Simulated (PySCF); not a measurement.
Job file and geometry (Å, from GFN2-xTB) of an NMR shielding run on `CCC/C=C/[O][AlH][CH3]`, C6H13AlO, PySCF, GIAO PBE0/pcSseg-1 NMR shielding, non-relativistic, gas phase; density fitting, a coarse starting grid and PySCF grid level 2 are the driver's defaults:

```
$ OMP_NUM_THREADS=1 python probes_run.py task.json out

{"job": {"kind": "nmr", "xc": "PBE0", "basis": "pcSseg-1"}, "charge": 0, "multiplicity": 1}
C     -4.112967    -0.124673     0.397971
C     -2.693202    -0.536634     0.030262
C     -1.762507     0.676720    -0.069531
C     -0.373512     0.270851    -0.441474
C      0.680206     0.439377     0.341296
O      1.933371     0.059448     0.006344
Al     3.406232    -0.469550    -0.534065
C      5.123200    -0.038796     0.377039
H     -4.523263     0.543472    -0.356358
H     -4.123790     0.393201     1.354682
H     -4.758304    -0.996831     0.471847
H     -2.701559    -1.063791    -0.925987
H     -2.301790    -1.223300     0.783916
H     -2.156587     1.359860    -0.827874
H     -1.748953     1.203429     0.886792
H     -0.243201    -0.207170    -1.402928
H      0.602248     0.909030     1.316276
H      3.313384    -1.326354    -1.801881
H      5.984898    -0.339215    -0.223679
H      5.227346     1.032207     0.582618
H      5.219830    -0.544337     1.343669
```

**Question.** Write the output of this run.

**Answer.** 
```
coarse grid: 17288 points
cycle   1  E = -553.4123893890  dE =  6.715e-01  |g| = 8.067e-01  |ddm| = 3.936e+00
cycle   2  E = -553.2584905387  dE =  1.539e-01  |g| = 1.204e+00  |ddm| = 1.491e+00
cycle   3  E = -553.5434839437  dE = -2.850e-01  |g| = 1.711e-01  |ddm| = 1.015e+00
cycle   4  E = -553.5488329910  dE = -5.349e-03  |g| = 5.862e-02  |ddm| = 1.642e-01
cycle   5  E = -553.5495949767  dE = -7.620e-04  |g| = 2.153e-02  |ddm| = 6.191e-02
cycle   6  E = -553.5497050482  dE = -1.101e-04  |g| = 5.004e-03  |ddm| = 1.979e-02
cycle   7  E = -553.5497111283  dE = -6.080e-06  |g| = 6.885e-04  |ddm| = 4.358e-03
final grid: 160184 points
cycle   8  E = -553.6080173006  dE = -3.406e-05  |g| = 1.238e-02  |ddm| = 2.765e-02
cycle   9  E = -553.6079795110  dE =  3.779e-05  |g| = 1.853e-02  |ddm| = 2.129e-02
cycle  10  E = -553.6080487824  dE = -6.927e-05  |g| = 2.514e-03  |ddm| = 1.418e-02
cycle  11  E = -553.6080501980  dE = -1.416e-06  |g| = 2.682e-04  |ddm| = 2.066e-03
cycle  12  E = -553.6080502113  dE = -1.327e-08  |g| = 1.374e-04  |ddm| = 3.481e-04
cycle  13  E = -553.6080502157  dE = -4.416e-09  |g| = 3.374e-05  |ddm| = 1.342e-04
cycle  14  E = -553.6080502160  dE = -2.774e-10  |g| = 7.887e-06  |ddm| = 3.759e-05
converged SCF energy = -553.6080502160

GIAO shielding tensors (ppm)
atom      isotropic    diamagn.    paramagn.     s11        s22        s33       span
  0 C      169.735     243.369     -73.635    158.915    162.900    187.389     28.474
  1 C      156.351     247.962     -91.611    143.122    154.630    171.301     28.179
  2 C      151.343     250.363     -99.021    133.239    151.678    169.111     35.871
  3 C       66.136     259.416    -193.280    -35.182     89.108    144.481    179.663
  4 C       38.327     252.527    -214.200    -59.736     81.019     93.699    153.435
  5 O      184.409     401.994    -217.586     78.651    175.152    299.423    220.772
  6 Al     390.767     799.124    -408.357    294.301    373.509    504.491    210.190
  7 C      194.530     251.275     -56.745    188.448    193.754    201.389     12.941
  8 H       30.772      27.030       3.742     26.727     28.888     36.700      9.973
  9 H       30.782      27.742       3.041     26.633     29.208     36.505      9.872
 10 H       30.447      25.603       4.844     25.863     27.716     37.762     11.899
 11 H       30.266      32.032      -1.766     25.635     30.323     34.839      9.203
 12 H       30.496      32.537      -2.041     25.996     30.534     34.957      8.961
 13 H       29.700      32.587      -2.887     25.033     29.665     34.401      9.368
 14 H       30.008      34.041      -4.033     25.986     30.638     33.400      7.413
 15 H       26.104      35.535      -9.430     23.420     24.980     29.913      6.494
 16 H       24.863      33.089      -8.226     21.458     23.990     29.141      7.683
 17 H       27.058      31.225      -4.167     22.640     25.675     32.860     10.220
 18 H       31.985      26.693       5.292     28.058     28.572     39.325     11.268
 19 H       31.867      30.163       1.704     27.459     29.245     38.898     11.439
 20 H       31.854      29.997       1.857     27.628     29.116     38.819     11.191
```

Size and cost of the density-fitted run: 208 basis functions, 2.1 min wall time (100 s CPU) on 1 thread of an Intel Xeon, shared host; peak memory 0.93 GiB.
